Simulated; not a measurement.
Question: These are the eigenvalues of the occupied orbitals of an atom or ion with whole-number occupations (hartree). Method: scalar-relativistic Kohn-Sham, PBE, spin-unpolarised, spherical densities, point nucleus; computed with a radial shooting solver on a logarithmic mesh with Libxc functionals.

orbital  eigenvalue
1s        -3940.355
2s        -730.3117
2p        -613.5299
3s        -184.7727
3p        -152.0839
3d        -122.3572
4s        -48.55862
4p        -37.86994
4d        -26.64688
4f        -14.57386
5s        -13.13039
5p         -9.89340
5d         -6.36449
6s         -4.65440
6p         -3.73054

Which element is it, and in what charge state? The configuration may be excited.

Answer: Z = 89, actinium, charge +8: Ac8+ in [Hg] 6p1. The list shows which subshells hold electrons but not how many an open one holds; the 1s level, -3940.4 hartree, gives Z - s = 88.8 by -(Z - s)^2/2, which with screening and relativity narrows Z to a few neighbours, and the depths of the outer levels then fix element, charge and occupations together.

The calculation behind this took 0.18 s (wall time) on one thread (processor not recorded).
